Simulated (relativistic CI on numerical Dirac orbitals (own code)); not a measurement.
**Fl⁷⁵⁺: computed level list**

These numbers are calculated, not measured: Dirac-Coulomb-Breit CI, orbitals from a KLI potential per configuration, model QED, unscaled Slater integrals (own radial code, finite nucleus).

Configuration list (outside the closed core [Ar] 3d10): 4s2.4p6.4d3, 4s2.4p6.4d2.4f, 4s2.4p5.4d4, 4s.4p6.4d4, 4s.4p6.4d3.4f, 4s2.4p6.4d.4f.5s, 4s2.4p6.4d2.5s, 4s2.4p6.4d2.5p, 4s2.4p5.4d3.5s, 4s2.4p6.4d2.5d, 4s2.4p6.4d.4f2, 4s2.4p6.4f3, 4s.4p6.4d.4f3, 4s2.4p6.4f2.5s, 4s2.4p6.4f2.5p, 4s2.4p6.4d.5s2, 4s2.4p6.4f.5s2, 4s.4p6.4d.4f.5s2, 4s2.4p6.5s2.5p. Double excitations out of closed p, d and f shells are left out; levels of such configurations are missing from the list, as are those of other unlisted configurations, and high levels can miss mixing partners. These lack a partner that the ground configuration has and come out too high: 4s2.4p5.4d3.5s, 4s2.4p6.4d2.5d.

The lowest level is 4s2.4p6.4d3 2D_3/2, with 44 % of that term; Hund's rules for 4s2.4p6.4d3 give 4F with J = 3/2, of which the calculation keeps J, while another term leads.

```tsv
No.	Configuration	Term	J	E (eV)	%	Lifetime (s)	jj configuration (%)
1	4s2.4p6.4d3	2D	3/2	0.000	44		4d3/2^3 (100)
2	4s2.4p6.4d3	4F	5/2	168.140	77	1.97e-08	4d3/2^2 4d5/2 (100)
3	4s2.4p6.4d3	4P	3/2	171.927	38	2.55e-08	4d3/2^2 4d5/2 (100)
4	4s2.4p6.4d3	2H	9/2	175.794	51		4d3/2^2 4d5/2 (100)
5	4s2.4p6.4d3	4P	1/2	176.091	55	6.88e-08	4d3/2^2 4d5/2 (100)
6	4s2.4p6.4d3	2G	7/2	176.344	51	7.83e-06	4d3/2^2 4d5/2 (100)
7	4s2.4p6.4d3	2D	5/2	194.470	55	3.58e-07	4d3/2^2 4d5/2 (100)
8	4s2.4p5.4d4	2P°	3/2	323.312	20	1.84e-11	4p3/2^3 4d3/2^4 (99)
9	4s2.4p6.4d3	4F	7/2	342.472	75	1.21e-08	4d3/2 4d5/2^2 (100)
10	4s2.4p6.4d3	4F	9/2	346.739	46	2.02e-08	4d3/2 4d5/2^2 (100)
11	4s2.4p6.4d3	4P	3/2	349.495	39	1.15e-08	4d3/2 4d5/2^2 (100)
12	4s2.4p6.4d3	2P	1/2	351.859	55	1.66e-08	4d3/2 4d5/2^2 (100)
13	4s2.4p6.4d3	4P	5/2	351.873	50	1.89e-08	4d3/2 4d5/2^2 (100)
14	4s2.4p6.4d3	2H	11/2	353.725	100	5.50e-08	4d3/2 4d5/2^2 (100)
15	4s2.4p6.4d3	2F	7/2	359.555	72	4.34e-08	4d3/2 4d5/2^2 (100)
16	4s2.4p6.4d3	2F	5/2	360.165	48	3.25e-08	4d3/2 4d5/2^2 (100)
17	4s2.4p6.4d3	2D	3/2	374.814	86	2.82e-08	4d3/2 4d5/2^2 (100)
18	4s2.4p5.4d4	4D°	5/2	484.899	30	2.09e-11	4p3/2^3 4d3/2^3 4d5/2 (99)
19	4s2.4p5.4d4	4P°	1/2	491.563	27	1.21e-11	4p3/2^3 4d3/2^3 4d5/2 (99)
20	4s2.4p5.4d4	2D°	3/2	492.464	26	2.42e-11	4p3/2^3 4d3/2^3 4d5/2 (99)
21	4s2.4p5.4d4	2F°	7/2	492.772	26	2.51e-11	4p3/2^3 4d3/2^3 4d5/2 (98)
22	4s2.4p5.4d4	4F°	9/2	492.923	26	2.56e-11	4p3/2^3 4d3/2^3 4d5/2 (99)
23	4s2.4p5.4d4	2H°	11/2	496.531	32	5.32e-11	4p3/2^3 4d3/2^3 4d5/2 (99)
24	4s2.4p5.4d4	2F°	7/2	499.156	22	1.48e-11	4p3/2^3 4d3/2^3 4d5/2 (98)
25	4s2.4p5.4d4	2F°	5/2	502.722	25	1.37e-11	4p3/2^3 4d3/2^3 4d5/2 (97)
26	4s2.4p5.4d4	4D°	3/2	507.579	20	1.31e-11	4p3/2^3 4d3/2^3 4d5/2 (98)
27	4s2.4p5.4d4	4D°	5/2	508.639	21	7.84e-12	4p3/2^3 4d3/2^3 4d5/2 (95)
28	4s2.4p5.4d4	2G°	9/2	510.989	33	4.35e-11	4p3/2^3 4d3/2^3 4d5/2 (99)
29	4s2.4p5.4d4	2F°	5/2	513.311	25	1.58e-12	4p3/2^3 4d3/2^3 4d5/2 (71)
30	4s2.4p5.4d4	2F°	7/2	513.933	26	2.55e-11	4p3/2^3 4d3/2^3 4d5/2 (99)
31	4s2.4p5.4d4	2D°	3/2	519.250	26	9.35e-13	4p3/2^3 4d3/2^3 4d5/2 (63)
32	4s2.4p5.4d4	4D°	1/2	520.235	22	6.87e-13	4p3/2^3 4d3/2^3 4d5/2 (57)
33	4s2.4p6.4d3	2G	9/2	521.158	45	1.10e-08	4d5/2^3 (100)
34	4s2.4p6.4d3	2P	3/2	530.419	47	1.08e-08	4d5/2^3 (100)
35	4s2.4p6.4d2.4f	4H°	7/2	532.785	44	6.57e-11	4d3/2^2 4f5/2 (99)
36	4s2.4p6.4d2.4f	4I°	9/2	534.016	56	5.60e-11	4d3/2^2 4f5/2 (99)
37	4s2.4p6.4d3	2D	5/2	537.361	56	1.02e-08	4d5/2^3 (100)
38	4s2.4p6.4d2.4f	2P°	1/2	558.987	27	1.57e-13	4d3/2^2 4f5/2 (57)
39	4s2.4p6.4d2.4f	2F°	5/2	559.067	44	5.44e-11	4d3/2^2 4f5/2 (99)
40	4s2.4p6.4d2.4f	2D°	3/2	590.607	28	8.23e-14	4d3/2^2 4f5/2 (62)
41	4s2.4p6.4d2.4f	4G°	5/2	596.104	27	7.31e-14	4d3/2^2 4f5/2 (62)
42	4s2.4p6.4d2.4f	2F°	7/2	600.079	27	1.68e-12	4d3/2^2 4f7/2 (94)
43	4s2.4p6.4d2.4f	4I°	11/2	604.009	28	2.10e-12	4d3/2^2 4f7/2 (94)
44	4s2.4p6.4d2.4f	2D°	5/2	604.417	26	7.96e-13	4d3/2^2 4f7/2 (88)
45	4s2.4p6.4d2.4f	4H°	9/2	605.049	30	2.01e-12	4d3/2^2 4f7/2 (93)
```

Energies count from the lowest computed level; ° marks odd parity; lifetimes are radiative, by E1, M1, E2, M2, E3 decay to levels of this space only; some are left blank where a channel outside the calculation adds to the decay or the decay crosses a small, uncertain gap. Filled j subshells are mostly left out of the jj labels.

The mean weight of the leading LS term, summed over parents, in these 45 levels is 41 %, and that of the leading jj configuration (from the same eigenvectors) 94 %, so jj coupling describes them better and the LS labels are nominal.

At this charge energies of transitions that change n are usually good to better than 1 %, and those within a shell (Δn = 0) to a few per cent.

LS names give the leading component of a level, which can be under half, so a name can repeat, a term be missing and a line seem to break the LS rules.

Run time: the calculation behind this took 2.1 s on one thread of Intel Xeon Platinum 8375C (Ice Lake). The host was shared with other jobs.
